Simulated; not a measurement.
Input:
A basis named .json is the Basis Set Exchange file of that set.

Input:
```yaml
crystal:
  periodic: [false, false, false]
  atoms:
    - {symbol: C, position_ang: [1.28265222, 0.82069459, -1.03248545]}
    - {symbol: Si, position_ang: [0.09716753, 0.03097980, -0.01004530]}
    - {symbol: O, position_ang: [-0.52370021, -1.35853633, -0.76341747]}
    - {symbol: O, position_ang: [-1.19796084, 1.07384487, 0.33558424]}
    - {symbol: O, position_ang: [0.40245126, -0.58049345, 1.53493315]}
    - {symbol: H, position_ang: [1.61588884, 1.82973172, -0.79306542]}
    - {symbol: H, position_ang: [2.05624026, 0.22810124, -1.51916842]}
    - {symbol: H, position_ang: [-0.49802104, -1.18730411, -1.71007525]}
    - {symbol: H, position_ang: [-1.28706691, 1.65594518, -0.42556368]}
    - {symbol: H, position_ang: [-0.38962176, -0.96287927, 1.92662024]}
basis:
  gaussian:
    orbitals: aug-cc-pV_D+d_Z.json
total_charge: -1
magnetization: {spin_polarized: false}
correlation: {method: ccsd_t, electrons: outside_noble_gas}
output: {forces: true}
```

Question: Predict the final energy.

Answer: -555.40531 Eh (CCSD(T)/aug-cc-pV(D+d)Z). The basis has 169 functions. The run takes roughly 12 core-minutes.

It need not be the lowest isomer of its formula. Whether it binds its extra electron was not tested at this geometry.
